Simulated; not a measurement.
Problem. Ra28+, 60 electrons, occupied as [Kr] 4d10 4f14. All-electron calculation, scalar-relativistic Kohn-Sham, BLYP, spin-polarised, spherical densities, finite nucleus; Fermi nuclear charge, rms radius 5.7211 fm. Program: a radial shooting solver on a logarithmic mesh with Libxc functionals. Some entries of the table are withheld. Estimate them.

| orbital | occ. | eigenvalue (eV) | <r^2> (bohr^2) |
|---|---|---|---|
| 1s | 2 | -104923.8 | (1) |
| 2s | 2 | (2) | 0.004449 |
| 2p | 6 | -16916.58 | 0.003891 |
| 3s | 2 | -5504.403 | 0.02845 |
| 3p | 6 | -4659.915 | 0.03001 |
| 3d | 10 | -3876.971 | 0.02488 |
| 4s | 2 | -1897.482 | (3) |
| 4p | 6 | -1617.917 | 0.1501 |
| 4d | 10 | -1319.695 | 0.1620 |
| 4f | 14 | -998.4450 | 0.1581 |

Solution. 
(1) 1s <r^2> (bohr^2): 0.0002963
(2) 2s eigenvalue (eV): -19918.35
(3) 4s <r^2> (bohr^2): 0.1311

Time and hardware: the calculation behind this took 0.23 s of wall time on one thread (processor not recorded).
